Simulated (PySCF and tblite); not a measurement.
The numbers below are computed, except where a source is named.
C6H13N, numbered as in [CH3:1][N:2]1[CH2:3][CH2:4][CH2:5][CH2:6][CH2:7]1.

Geometries PBE0-D3(BJ)/def2-SVP; weights from PBE0-D3(BJ)/def2-TZVP energies and GFN2-xTB thermal corrections, with symmetry numbers and mirror pairs. Conformers within 4 kcal/mol (GFN2-xTB free energy) were kept, 5 at most. (PySCF 2.14, tblite 0.8.)

The 6-ring runs over atoms 2–3–4–5–6–7.

```tsv
conformer	shape	symmetry	dipole D
1	6-ring chair (C1 axial)	Cs	0.72
2	6-ring chair (all substituents equatorial)	Cs	0.34
```

Q: Which of these conformers is the most populated at 298.15 K, and with what share?

A: Conformer 2, about 100 %.

Q: Give the DFT energies and free energies relative to the lowest, and all weights.

A: 
```
conformer                                       shape  E(DFT) kcal/mol  G(298.15 K) kcal/mol  weight %
        1                     6-ring chair (C1 axial)             3.36                  3.73       0.2
        2  6-ring chair (all substituents equatorial)             0.00                  0.00      99.8
```

Q: How does its share change from 250 K to 373.15 K?

A: From 100 % to 99 %; the mixing entropy goes from 0.01 to 0.08 cal/(mol K).

The calculation behind this (20 atoms in its input) took 65 s (wall time) on one thread of AMD EPYC 9R45. The host was shared with other jobs.
